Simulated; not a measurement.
Q: These are the eigenvalues of the occupied orbitals of an atom or ion with whole-number occupations (hartree). All-electron calculation, Dirac Kohn-Sham, PBE, spin-unpolarised, spherical densities, point nucleus. Program: a radial shooting solver on a logarithmic mesh with Libxc functionals.

1s1/2: -3855.847
2s1/2: -936.6021
2p1/2: -921.2480
2p3/2: -818.6303

Which element is it, and in what charge state? The configuration may be excited. Open shells, if any, are shared by 2j + 1.

A: Z = 85, astatine, charge +78: At78+ in [He] 2s2 2p3. The list shows which subshells hold electrons but not how many an open one holds; the 1s level, -3855.8 hartree, gives Z - s = 87.8 by -(Z - s)^2/2, which with screening and relativity narrows Z to a few neighbours, and the depths of the outer levels then fix element, charge and occupations together.

Cost: the run behind this needed 0.05 s (wall time) on one thread (processor not recorded).
